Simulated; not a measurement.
The same path of C2H7AsS (11 atoms, charge 0, multiplicity 1) was run twice with different band settings. The coordinate that changes most is the height of As4 over the plane of its neighbours.

All numbers below come from RKS PBE-D4/def2-SVP.

Relaxed end points:

```xyz
11
Properties=species:S:1:pos:R:3
C -0.766 1.592 -0.020
S 0.910 1.175 -0.589
C 0.797 -0.638 -0.668
As 0.969 -1.507 1.141
H -0.806 2.696 0.051
H -0.988 1.166 0.979
H -1.534 1.255 -0.747
H 1.669 -0.968 -1.268
H -0.122 -0.953 -1.200
H 0.344 -2.855 0.708
H -0.409 -1.019 1.634
```

```xyz
11
Properties=species:S:1:pos:R:3
C -0.685 1.511 0.082
S 0.954 0.984 -0.493
C 0.651 -0.772 -0.843
As 0.317 -2.054 0.673
H -0.602 2.589 0.320
H -0.992 0.968 0.999
H -1.457 1.378 -0.705
H 1.569 -1.133 -1.351
H -0.184 -0.893 -1.566
H 1.338 -1.387 1.614
H -0.843 -1.248 1.291
```

Common settings: movable images 7; climbing image yes; spring 5.0 eV/Å²; start path through a guess of the saddle point; force threshold 0.05 eV/Å; iteration limit 60; end points relaxed.

| run | optimiser | largest step |
| --- | --- | --- |
| 1 | quadratic models (default) | default |
| 2 | lbfgs | 0.5 Å |

Q: What does each run give, and how far can it be trusted?

A: Run 1: converged after 35 iterations, highest image 1.711 eV above the first end. The profile has 2 maxima (images 1, 3) with wells between them (image 2): this band takes more than one step, which may be the mechanism or a detour left from its start path. Neighbouring images differ by up to 1.7 eV, so the band resolves the path poorly. A vibrational analysis at the climbing image gives one clearly imaginary mode, 911i cm⁻¹: a first-order saddle point.
Run 2: converged after 42 iterations, highest image 1.896 eV above the first end. Neighbouring images differ by up to 1.4 eV, so the band resolves the path poorly. The order of the stationary point at the top wasn't checked.

Wall time of the runs: PBE-D4/def2-SVP relaxation (2 runs, 11 atoms), 25 to 37 s each; PBE-D4/def2-SVP vibrational analysis, 70 s; PBE-D4/def2-SVP path search (2 runs, 11 atoms), 7.8 to 8.4 min each. They ran on 2 threads of Arm Neoverse V2. Launch command: `dft run input.yaml --threads 2 --pin off --max-ram 3072MiB --backend cpu --events-out ev --progress --plain --runs-dir out`. Each time covers all that its run computed. The hosts were shared with other jobs. The program was a development build.
